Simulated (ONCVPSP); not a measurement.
# PBE ONCV dataset for molybdenum, scalar-relativistic all-electron reference.

ONCVPSP 4.0.1 input, shortened (lines: element, Z, core and valence counts, functional; n l f; lmax; l rc ep ncon nbas qcut; lloc lpopt rc5 dvloc0; l nproj debl; icmod fcfact rcfact), PBE, scalar-relativistic:

```
  Mo 42.00    8    2        4      upf
    1    0    2.00
    2    0    2.00
    2    1    6.00
    3    0    2.00
    3    1    6.00
    3    2   10.00
    4    0    2.00
    4    1    6.00
    4    2    5.00
    5    0    1.00
    3
    0    3.00    0.00    3    8    2.10
    1    3.00    0.03    4    7    3.10
    2    1.60    0.00    3    8    5.50
    3    2.45    0.05    4    8    4.60
    4    5    1.15    1.00
    0    1    2.80
    1    1    2.00
    2    2    2.40
    3    1    2.80
    3    2.25    1.70
```

In the p channel the program set the typed energies aside and used 0.050 Ha.

Calculated quality:

- Cutoffs needed: 22 Ha and 95 Ha (the cutoffs (Ha) at which the residual kinetic energy of the hardest occupied pseudo-wave falls to 1 and 0.1 mHa per electron)
- Ghost test: ghosts flagged at negative energy: s at -156.4 eV, p at -63.4 eV; no localised positive-energy state flagged; a true bound ghost makes a file unfit for plane-wave use
- Configuration tests: 1 of 4 tests not solved or not reliable
- rms error of d²Exc/dni dnj: 7.10 mHa without and 3.05 mHa with the model core

Generation and tests took about 3.4 s on one core of a shared server CPU.
